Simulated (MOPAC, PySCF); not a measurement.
Constitutional and geometric isomers with formula CH5NSi2. All species are isolated molecules in the gas phase. One relaxed conformer stands for each flexible species; it need not be the lowest. Strings in code marks are SMILES.

Quantity: electronic energy of isomers of CH5NSi2 relative to `C1=N[SiH2][SiH2]1`, in kcal/mol. Semi-empirical values (MOPAC) are differences of heats of formation.

Level 1: B3LYP-D3(BJ)/def2-TZVP (PySCF)
Level 2: frozen-core MP2/6-31G* // B3LYP-D3(BJ)/def2-TZVP (PySCF)
Level 3: PM3 // B3LYP-D3(BJ)/def2-TZVP (MOPAC)
Level 4: PM6 // B3LYP-D3(BJ)/def2-TZVP (MOPAC)

| species | level 1 | level 2 | level 3 | level 4 |
|---|---|---|---|---|
| `N=C=[SiH][SiH3]` | 19.6 | 24.4 | 38.8 | 33.1 |
| `[SiH2]=CN=[SiH2]` (Si–C–N–Si torsion 180°) | (withheld) | (withheld) | 39.5 | (withheld) |
| `[H]/N=[SiH]/[SiH]=C` (C–Si–Si–N torsion 180°) | 20.5 | 24.3 | 38.6 | 37.9 |
| `C=N[SiH]=[SiH2]` (C–N–Si–Si torsion 168°) | 19.0 | 23.1 | (withheld) | 32.4 |
| `C=[SiH]N=[SiH2]` (C–Si–N–Si torsion 32°) | (withheld) | 8.99 | 17.3 | 0.64 |

### Question
What belongs in the gaps?

### Answer

- `[SiH2]=CN=[SiH2]` (Si–C–N–Si torsion 180°), level 1: 33.9
- `[SiH2]=CN=[SiH2]` (Si–C–N–Si torsion 180°), level 2: 36.9
- `[SiH2]=CN=[SiH2]` (Si–C–N–Si torsion 180°), level 4: 48.2
- `C=N[SiH]=[SiH2]` (C–N–Si–Si torsion 168°), level 3: 27.3
- `C=[SiH]N=[SiH2]` (C–Si–N–Si torsion 32°), level 1: 4.26
